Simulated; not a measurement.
Basis-set extrapolation for C4H6BCl, SMILES `C#CB(C)CCl` (PBE0-D4/def2-TZVP geometry, frozen core). Multiplicity 1, RHF reference.

```
                      def2-TZVPP   def2-QZVPP
                 HF  -639.185503  -639.205879
    MP2 correlation    -0.929956    -0.996546
CCSD(T) correlation    -1.026899      not run
```

Energies in hartree. Use E(X) = E(∞) + A·exp(−7.88·√X) for Hartree–Fock and E(X) = E(∞) + B·X^(−2.97) for correlation, with X = 3 and 4, and add CCSD(T) minus MP2 of the smaller set to the MP2 limit.

Q: What is the CCSD(T) energy at the basis-set limit?

A: HF limit: -639.205879 + (-0.020376) × 0.13774 = -639.20869. MP2 limit: -0.996546 + (-0.066590) × 0.74074 = -1.04587. Higher-order term: -1.026899 − (-0.929956) = -0.09694. Total: -640.35150 hartree, 365.2 kJ/mol below CCSD(T)/def2-TZVPP.

Wall times of runs on this molecule (12 atoms): PBE0-D4/def2-TZVPP single point, 4.1 s; CCSD(T)/def2-TZVPP single point, 4.9 min. They ran on 4 threads of Arm Neoverse V1. The hosts were shared with other jobs. The program was a development build.
